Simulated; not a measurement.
Nb VI, 36 electrons, occupied as [Kr].

Method: scalar-relativistic Kohn-Sham, LDA (Slater exchange, Perdew-Wang correlation), spin-polarised, spherical densities, finite nucleus; Fermi nuclear charge, rms radius 4.324 fm; computed with a radial shooting solver on a logarithmic mesh with Libxc functionals.

Energy parts (hartree):
| part | energy |
|---|---|
| total | -3810.58551 |
| kinetic | 3922.53474 |
| electron-nucleus | -9099.82817 |
| Hartree | 1479.30976 |
| exchange-correlation | -112.60185 |

Orbitals (lengths in bohr, moments of r in powers of bohr; r(max) is where P^2 peaks):
1s: occ. 2; eigenvalue (hartree) -692.5626; r(max) 0.02352
2s: occ. 2; eigenvalue (hartree) -98.95746; r(max) 0.1334
2p: occ. 6; eigenvalue (hartree) -88.68420; r(max) 0.1065
3s: occ. 2; eigenvalue (hartree) -18.44795; r(max) 0.3959
3p: occ. 6; eigenvalue (hartree) -15.09010; r(max) 0.3894
3d: occ. 10; eigenvalue (hartree) -9.58597; r(max) 0.3334
4s: occ. 2; eigenvalue (hartree) -4.38058; r(max) 1.018
4p: occ. 6; eigenvalue (hartree) -3.45933; r(max) 1.096
4d: occ. 0; eigenvalue (hartree) -2.11316; r(max) 1.313
4f: occ. 0; eigenvalue (hartree) -1.02157; r(max) 2.057
5s: occ. 0; eigenvalue (hartree) -1.66131; r(max) 2.313
5p: occ. 0; eigenvalue (hartree) -1.38063; r(max) 2.578

The highest occupied level is 4p at -94.133 eV. The density falls to 0.001 e/bohr^3 at r = 2.72 bohr. Summed over all electrons, <r^2> = 17.40 bohr^2, which gives a Langevin (diamagnetic) susceptibility term of -13.8 x 10^-6 cm^3/mol. The electron density at the nucleus is 8.37e+04 e/bohr^3 (large components only).

Time and hardware: the calculation behind this needed 7.1 s of wall time on one thread (processor not recorded).
